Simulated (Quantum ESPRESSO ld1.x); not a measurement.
Results of a calculation; reference values are marked as such.
Cm, 96 electrons, occupied as [Rn] 5f(up 3.5, down 3.5) 6d(up 0.5, down 0.5) 7s2 (fractional occupations, a model configuration). Code: ld1.x of Quantum ESPRESSO 7.5. Model: scalar-relativistic Kohn-Sham, LDA (Slater exchange, Perdew-Wang correlation), spin-polarised, spherical densities, point nucleus.

Radial electron density D(r) = 4 pi r^2 rho(r):

```
   r/bohr * D(r) (the largest magnitude, 185, reaches the edge; | marks zero)
  0.00188 |                *
 0.002589 |                       *
 0.003566 |                              *
 0.004911 |                                    *
 0.006763 |                                        *
 0.009313 |                                        *
  0.01283 |                                     *
  0.01766 |                                    *
  0.02432 |                                           *
   0.0335 |                                                     *
  0.04613 |                                                      *
  0.06352 |                                             *
  0.08678 |                                                *
   0.1195 |                                                     *
   0.1646 |                                      *
   0.2266 |                                    *
   0.3121 |                                     *
   0.4298 |                  *
   0.5919 |            *
   0.8152 |         *
    1.123 |     *
    1.546 |  *
    2.129 |*
    2.932 *
    4.038 *
     5.56 *
    7.657 *
    10.54 *
```

D(r) has 4 maxima, at r = 0.00781, 0.0396, 0.112, 0.272 bohr, and minima at 0.0162, 0.0705, 0.196 bohr, inside which lie 1.83, 10.82, 30.24 electrons.

The run behind this took 2.5 s on one thread (processor not recorded).
